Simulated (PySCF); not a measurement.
Isomers of C7H13P. Method: PySCF 2.14.0, PBE0-D3(BJ)/def2-SVP geometry optimisation, gas phase. One conformer each; no zero-point energy, no entropy. No frequencies were run at this level. Point groups hold within 0.08 Å.

**Question.** Order them by energy at this level, lowest first, and give relative energies in kcal/mol.
A. `CC#CPC(C)(C)C`
B. `[CH3:1][CH2:2][P:3]1[CH2:4][CH:5]=[C:6]([CH3:7])[CH2:8]1` with C1–C2–P3–C4 -173°, C2–P3–C4–C5 84°, P3–C4–C5–C6 11°, C5–C6–C8–P3 -12°, C2–P3–C8–C6 -83°
C. `[CH3:1][C:2]#[C:3][P:4]([CH3:5])[CH:6]([CH3:7])[CH3:8]` with C3–P4–C6–C7 171°
D. `[CH3:1][C:2]#[C:3][PH:4][CH2:5][CH:6]([CH3:7])[CH3:8]` with C3–P4–C5–C6 -92°, P4–C5–C6–C7 61°

**Answer.** B (0.0), C (33.6), A (36.2), D (38.0).

As drawn, the lowest has a C=C bond outside aromatic rings, which the highest lacks; the highest has a C≡C bond, which the lowest lacks. Neighbours under 2.5 kcal/mol apart (CC#CPC(C)(C)C and CC#CPCC(C)C) can change places with a better method, another conformer or zero-point energy.

```tsv
SMILES	E (Eh)	E rel (kcal/mol)	dipole (D)	point group	A, B, C (MHz)
CCP1CC=C(C)C1	-615.17135	0.0	1.42	C1	2623, 1218, 1017
CC#CP(C)C(C)C	-615.11787	33.6	1.56	C1	2574, 962.1, 760.8
CC#CPC(C)(C)C	-615.11373	36.2	1.59	C1	3079, 880.1, 814.4
CC#CPCC(C)C	-615.11074	38.0	1.56	C1	2792, 865.1, 726.1
```

**Question.** How do the relative energies change in single points at PBE0/pcSseg-1 (no added dispersion term) on the same geometries?

**Answer.** 
| SMILES | PBE0-D3(BJ)/def2-SVP (kcal/mol) | PBE0/pcSseg-1 (kcal/mol) | shift |
| --- | --- | --- | --- |
| CCP1CC=C(C)C1 | 0.0 | 0.0 | 0.0 |
| CC#CP(C)C(C)C | 33.6 | 30.6 | -3.0 |
| CC#CPC(C)(C)C | 36.2 | 33.7 | -2.5 |
| CC#CPCC(C)C | 38.0 | 35.7 | -2.3 |

Each column counts from its own lowest isomer. The order is unchanged; the largest shift is 3.0 kcal/mol.

Wall-clock times with 21 atoms in the input: PBE0/pcSseg-1 NMR shielding (4 runs), 36 to 49 s each; PBE0-D3(BJ)/def2-SVP geometry optimisation (4 runs), 85 s to 1.9 min each. They ran on one thread of various AMD EPYC and Arm Neoverse processors. The times give a sense of scale, and aren't a controlled comparison. The hosts were shared with other jobs.
